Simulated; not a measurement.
Results of a calculation; reference values are marked as such.
Species: Rh XV. Configuration: [Ar] 3d10 4s1 4p(1/2: 2, 3/2: 0) (not the ground configuration).

Code: a radial shooting solver on a logarithmic mesh with Libxc functionals. Model: Dirac Kohn-Sham, relativistic LDA (MacDonald-Vosko exchange, VWN5 correlation), spin-unpolarised, spherical densities, finite nucleus; Fermi nuclear charge, rms radius 4.4945 fm.

Energy parts (eV):
part                       energy
total                 -128009.095
kinetic                133187.635
electron-nucleus      -299666.260
Hartree                 41660.176
exchange-correlation    -3190.647

Orbitals (lengths in bohr, moments of r in powers of bohr; r(90%) holds 90 % of the orbital's charge):
| orbital | occ. | eigenvalue (eV) | r(90%) | <r^2> | <r^4> | small-component weight |
|---|---|---|---|---|---|---|
| 1s1/2 | 2 | -23226.93 | 0.0587 | 0.001448 | 5.437e-06 | 2.69e-02 |
| 2s1/2 | 2 | -3646.959 | 0.220 | 0.02379 | 0.0009751 | 5.60e-03 |
| 2p1/2 | 2 | -3406.561 | 0.197 | 0.01781 | 0.0006370 | 5.62e-03 |
| 2p3/2 | 4 | -3262.943 | 0.204 | 0.01914 | 0.0007248 | 5.41e-03 |
| 3s1/2 | 2 | -904.3301 | 0.573 | 0.1728 | 0.04565 | 1.57e-03 |
| 3p1/2 | 2 | -809.4866 | 0.573 | 0.1678 | 0.04518 | 1.52e-03 |
| 3p3/2 | 4 | -784.2349 | 0.587 | 0.1768 | 0.04998 | 1.47e-03 |
| 3d3/2 | 4 | -615.5313 | 0.573 | 0.1558 | 0.04493 | 1.36e-03 |
| 3d5/2 | 6 | -610.4558 | 0.577 | 0.1585 | 0.04635 | 1.34e-03 |
| 4s1/2 | 1 | -353.9536 | 1.23 | 0.8440 | 1.001 | 5.15e-04 |
| 4p1/2 | 2 | -320.5825 | 1.28 | 0.9002 | 1.156 | 4.84e-04 |
| 4p3/2 | 0 | -314.5798 | 1.30 | 0.9336 | 1.241 | 4.72e-04 |

The highest occupied level is 4p1/2 at -320.58 eV. The density falls to 0.001 e/bohr^3 at r = 1.89 bohr. The electron density at the nucleus is 1.196e+05 e/bohr^3.

Run time: the calculation behind this took 0.12 s of wall time on one thread (processor not recorded).
